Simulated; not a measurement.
One elementary step

Start structure (CH$_{6}$OSSn, singlet), relaxed at PBE0-D4/def2-TZVP:

| atom | x (Å) | y (Å) | z (Å) |
| --- | --- | --- | --- |
| Sn1 | -0.0191 | -0.8154 | 1.0672 |
| S2 | 1.2175 | 1.0538 | 1.9192 |
| O3 | -0.0554 | -0.6906 | -0.8902 |
| C4 | -0.5683 | 0.4658 | -1.5039 |
| H5 | -0.0378 | 1.3748 | -1.1918 |
| H6 | 0.7632 | -2.2949 | 1.3496 |
| H7 | -1.6054 | -0.6458 | 1.6684 |
| H8 | 2.3914 | 0.5848 | 1.4647 |
| H9 | -0.4478 | 0.3592 | -2.5858 |
| H10 | -1.6385 | 0.6083 | -1.2976 |

The step: CH₆OSSn ([CH3][O][SnH2][SH]) → CH₄OSn ([CH2][O][SnH2]) + H₂S; bonds formed: S2–H5; bonds broken: Sn1–S2, C4–H5; bonds weakened to dative contacts: Sn1–O3. Computed with an electronic-structure code (basis: def2-TZVPP and def2-QZVPP); correlated methods freeze the cores. Filled d shells of the heavier atoms are correlated. Core potentials replace the inner electrons of the atoms past krypton. The def2 sets are not built for correlating such inner shells, so the correlated values are less sure here. Extrapolation: Hartree–Fock as exp(−7.88 √X), correlation as X^−2.97. Energies below are by CCSD(T) at an estimated basis limit (MP2 extrapolated from triple and quadruple zeta, plus CCSD(T) − MP2 in triple zeta).

(1) What are the electronic barrier and the energy of the step, from the start structure to the end structure? (An estimate is asked for; the value comes from the calculation.)

T1 diagnostic: at most 0.024. The restricted Hartree–Fock reference is unstable towards an unrestricted one at one or more of these structures. A large double-excitation amplitude points to some diradical character; no triplet was computed.

Answers

(1) Computed: Barrier 78.51 kcal/mol; step energy 47.40 kcal/mol (uphill); reverse barrier, their difference, 31.12 kcal/mol. Barrier and step energy count from the start structure, the reverse barrier from the end structure.

The saddle point: One imaginary mode of 1086i cm⁻¹.
| pair | start (Å) | saddle (Å) | end (Å) |
| --- | --- | --- | --- |
| S2–H5 | 3.37 | 1.56 | 1.34 |
| Sn1–S2 | 2.40 | 3.24 | 4.10 |
| Sn1–O3 | 1.96 | 2.04 | 2.33 |
| C4–H5 | 1.10 | 1.42 | 3.34 |

Zero-point energy (harmonic, PBE0-D4): ZPE is 40.41 kcal/mol at the start and 35.54 kcal/mol at the saddle, so the barrier goes from 78.51 to 73.64 kcal/mol.

Labels in which every atom is bracketed show which atoms are joined, not bond orders.

For scale, one of the runs: CCSD(T)/def2-TZVPP, 238 basis functions, launched by `dft run in.yaml --threads 8 --pin off --events-out ev --progress --plain --max-ram 19148MiB`. The run took 30 s on 8 CPU threads of an AMD EPYC 9R45 (shared host), with 4.9 GiB of host memory at its peak.
